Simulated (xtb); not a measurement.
xtb was given this input:
```
$ xtb coord --gfn 1 --uhf 1 --json

# file coord
$coord
      3.9461878119      -1.5932283413       2.8102918821  f
      2.5505212851      -0.3994230584       1.1453429730  c
      3.9839246411       1.2027826159      -0.1546685464  f
      0.1388432428      -0.7406118819       0.8286230982  c
     -2.0462385902       0.0765675074      -0.6605006467  c
     -2.4281535439       2.5798399702      -0.4723034266  f
     -4.1813478631      -1.0477496736       0.0697468055  f
     -1.7493616523      -0.4326662511      -3.1287103184  f
$end
```

Question: What does this run give for the partial charges in atom order, total energy, dipole moment?

Answer: 
| Property | Value |
|---|---|
| partial charges in atom order | F1 -0.19, C2 0.50, F3 -0.20, C4 -0.09, C5 0.67, F6 -0.23, F7 -0.23, F8 -0.23 |
| total energy | -31.929477 Ha |
| dipole moment | 1.32 D |
